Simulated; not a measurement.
All-electron atom: Th2+ in [Hg] 5f1 6p5.75 6d1 7d0.25 (fractional occupations, a model configuration).

Method: Dirac Kohn-Sham, PBE, spin-unpolarised, spherical densities, point nucleus; open shells fill j = l - 1/2 first; computed with a radial shooting solver on a logarithmic mesh with Libxc functionals.

Energy parts (Ry):
| part | energy |
|---|---|
| total | -53071.2564 |
| kinetic | 64376.0931 |
| electron-nucleus | -136321.5630 |
| Hartree | 19792.9739 |
| exchange-correlation | -918.7604 |

Orbitals (lengths in bohr, moments of r in powers of bohr; r(90%) holds 90 % of the orbital's charge):
| orbital | occ. | eigenvalue (Ry) | <r^2> | r(90%) |
|---|---|---|---|---|
| 1s1/2 | 2 | -8072.157 | 0.0002780 | 0.0260 |
| 2s1/2 | 2 | -1495.729 | 0.004113 | 0.0923 |
| 2p1/2 | 2 | -1440.920 | 0.002849 | 0.0801 |
| 2p3/2 | 4 | -1188.455 | 0.004017 | 0.0933 |
| 3s1/2 | 2 | -375.3000 | 0.02660 | 0.224 |
| 3p1/2 | 2 | -350.4876 | 0.02397 | 0.216 |
| 3p3/2 | 4 | -292.6594 | 0.03013 | 0.241 |
| 3d3/2 | 4 | -253.2031 | 0.02268 | 0.216 |
| 3d5/2 | 6 | -241.3439 | 0.02432 | 0.223 |
| 4s1/2 | 2 | -94.87366 | 0.1241 | 0.475 |
| 4p1/2 | 2 | -83.78717 | 0.1243 | 0.479 |
| 4p3/2 | 4 | -68.88521 | 0.1525 | 0.529 |
| 4d3/2 | 4 | -51.17815 | 0.1530 | 0.540 |
| 4d5/2 | 6 | -48.42366 | 0.1621 | 0.556 |
| 4f5/2 | 6 | -25.19880 | 0.1589 | 0.572 |
| 4f7/2 | 8 | -24.49672 | 0.1636 | 0.580 |
| 5s1/2 | 2 | -21.43931 | 0.5452 | 0.987 |
| 5p1/2 | 2 | -17.22806 | 0.5974 | 1.04 |
| 5p3/2 | 4 | -13.82228 | 0.7344 | 1.15 |
| 5d3/2 | 4 | -7.68578 | 0.9553 | 1.34 |
| 5d5/2 | 6 | -7.18756 | 1.017 | 1.38 |
| 6s1/2 | 2 | -4.19496 | 2.684 | 2.20 |
| 6p1/2 | 2 | -3.00314 | 3.377 | 2.49 |
| 6p3/2 | 3.75 | -2.44521 | 4.282 | 2.81 |
| 5f5/2 | 1 | -1.12056 | 3.217 | 2.64 |
| 6d3/2 | 1 | -1.10691 | 8.744 | 4.12 |
| 7s1/2 | 0 | -1.10521 | 14.70 | 5.16 |
| 5f7/2 | 0 | -1.07567 | 3.403 | 2.72 |
| 6d5/2 | 0 | -1.06079 | 9.381 | 4.26 |
| 7p1/2 | 0 | -0.83525 | 20.56 | 6.13 |
| 7p3/2 | 0 | -0.74830 | 25.10 | 6.75 |
| 7d3/2 | 0.25 | -0.45635 | 50.84 | 9.56 |
| 7d5/2 | 0 | -0.44728 | 52.90 | 9.74 |
| 6f5/2 | 0 | -0.37121 | 51.86 | 9.87 |
| 6f7/2 | 0 | -0.36895 | 52.71 | 9.94 |

The highest occupied level is 7d3/2 at -6.209 eV. The configuration is held as typed, so some empty levels lie below it. The density falls to 0.001 e/bohr^3 at r = 4.10 bohr. Summed over all electrons, <r^2> = 73.44 bohr^2, which gives a Langevin (diamagnetic) susceptibility term of -58.2 x 10^-6 cm^3/mol.

Time and hardware: the calculation behind this took 0.26 s of wall time on one thread (processor not recorded).
